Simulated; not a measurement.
A set of 12 reactions (redistribution), with CCSD(T)/CBS values in kJ/mol:

```tsv
reaction	ΔE
`FC[SiH2][SiH2]F` + `BCBS` → `FC[SiH2]BS` + `BC[SiH2]F`	0.5
`N=C[SiH]1C=N1` + `[CH3][AlH][CH2]Br` → `BrC[SiH]1C=N1` + `[CH3][AlH][CH]=N`	7.8
`FCO[SiH2][SeH]` + `[CH3][AlH][C](=N)O` → `[CH3][AlH][C](=N)[SeH]` + `O[SiH2]OCF`	-29.7
`[SiH3][SiH]1BO1` + `B[Si](C)(N)O` → `C[Si](N)(O)[SiH3]` + `B[SiH]1BO1`	-13.5
`B[SiH2]C#N` + `C[Se][SiH2]O` → `B[SiH2][SiH2]O` + `C[Se]C#N`	132.2
`C[S][Cd][OH]` + `NB(O)[TeH]` → `C[S][Cd][NH2]` + `OB(O)[TeH]`	-3.0
`[SiH3][O][Sn][O][SiH3]` + `[NH2][InH][Br]` → `[NH2][Sn][O][SiH3]` + `[SiH3][O][InH][Br]`	15.5
`CO[SiH2]BO` + `C#CO[SiH3]` → `CO[SiH2]O[SiH3]` + `C#CBO`	-297.4
`CO[Si](F)(F)S` + `CO[SiH](F)C#N` → `F[SiH](F)S` + `CO[Si](F)(C#N)OC`	-3.1
`NB(N)S` + `[SiH3][O][Al]([SH])[Cl]` → `NB(S)Cl` + `[NH2][Al]([SH])[O][SiH3]`	68.9
`[F][AlH][CH2][SiH2]S` + `BC(C)F` → `BC(C)[SiH2]S` + `F[CH2][AlH][F]`	80.9
`[SiH3][CH2][GeH2][Cl]` + `B[CH](F)[GeH3]` → `F[CH]([SiH3])[GeH3]` + `B[CH2][GeH2][Cl]`	19.6
```

Calculated with an electronic-structure code (gas phase, PBE0-D4/def2-TZVP geometries, no zero-point term in ΔE). CCSD(T)/CBS is the MP2 limit (def2-TZVPP, def2-QZVPP) plus CCSD(T) − MP2 in def2-TZVPP, frozen cores. This one scheme is used for every species. Functionals use def2-TZVPP. B3LYP here is the variant with VWN-RPA as its local correlation; programs differ in this. def2 core potentials past Kr. For Br, Cd, Ge, In, Se, Sn, Te outer-core shells are correlated without core-valence functions, which leaves a few kJ/mol of doubt a bond. Scalar relativity is left out up to krypton. One conformer a species, not always the lowest. Close contacts that the SMILES don't draw, and that count in the energies: S···Al 2.56 Å in `[F][AlH][CH2][SiH2]S`.

(1) Give the mean, mean absolute and largest difference (level minus CCSD(T)/CBS, kJ/mol) for: r2SCAN-D4, B3LYP-D4, ωB97X-V, ωB97M-V, B2PLYP, r2SCAN, B3LYP, HF/def2-TZVPP, SCS-MP2/def2-TZVPP, CCSD(T)/def2-TZVPP, SCS-MP2/def2-QZVPP, HF/CBS(def2), MP2/CBS(def2), CCSD/CBS(def2). (Best estimate.)

The largest T1 diagnostic in the set is 0.021, for `B[SiH]1BO1` (customary mark 0.02).

CCSD(T)/CBS is a level of theory with its own doubt, and the functionals carry their triple-zeta basis error, so these figures describe this set and don't rank the functionals.

Results:

(1) The calculation gave: 
```csv
level,mean,mean absolute,largest
r2SCAN-D4,0.8,6.3,-15.6
B3LYP-D4,0.5,3.9,12.5
ωB97X-V,3.1,4.2,18.8
ωB97M-V,2.1,2.5,10.6
B2PLYP,-0.4,1.8,-6.0
r2SCAN,0.8,6.4,-15.7
B3LYP,0.3,4.3,14.1
HF/def2-TZVPP,1.5,7.0,-16.2
SCS-MP2/def2-TZVPP,-1.6,2.6,-6.5
CCSD(T)/def2-TZVPP,-1.2,2.2,-7.4
SCS-MP2/def2-QZVPP,-1.1,2.8,-9.3
HF/CBS(def2),1.1,7.2,-19.2
MP2/CBS(def2),-0.2,2.6,-10.3
CCSD/CBS(def2),0.6,1.6,4.3
```

Wall-clock times of runs on species here (6 to 14 atoms): PBE0-D4/def2-TZVPP single point (48 runs), 1.4 to 24 s each on 2 to 4 threads, plus one NVIDIA H100 GPU for 3 of the runs; wB97X-V/def2-TZVPP single point (48 runs), 3 to 34 s each on 2 to 4 threads, plus one NVIDIA H100 GPU for 3 of the runs; CCSD(T)/def2-QZVPP single point, 24 s on one NVIDIA H100 GPU, with 2 threads; CCSD(T)/def2-TZVPP single point (48 runs), 6 s to 10 min each on 2 to 4 threads, plus one NVIDIA H100 GPU for 4 of the runs. They ran on various AMD EPYC, Arm Neoverse and Intel Xeon processors (where recorded). Some hosts and some GPUs were shared, and the program was a development build.
